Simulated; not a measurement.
The gradient vanishes at this geometry of [WCl6]+.

```xyz
7

W      0.0151    -0.1786    -0.1880
Cl     2.0057     0.7662    -0.7469
Cl     0.5210     0.4233     2.1493
Cl    -0.7649     0.0576    -2.2646
Cl    -1.9901    -0.9456     0.5593
Cl    -0.7304     2.0747     0.4839
Cl     0.9437    -2.1976     0.0067
```
Charge +1, spin multiplicity 2.

Task: Minimum or saddle, according to r2SCAN/def2-SVP with def2 ECPs, unrestricted?

Result: Minimum. Vibrational wavenumbers (cm⁻¹): 54, 89, 114, 120, 146, 169, 199, 201, 202, 220, 321, 382 (the lowest ones). No other multiplicity that converged ends lower. At this point <S²> = 0.76. Spin–orbit coupling is left out, which matters for heavy atoms.
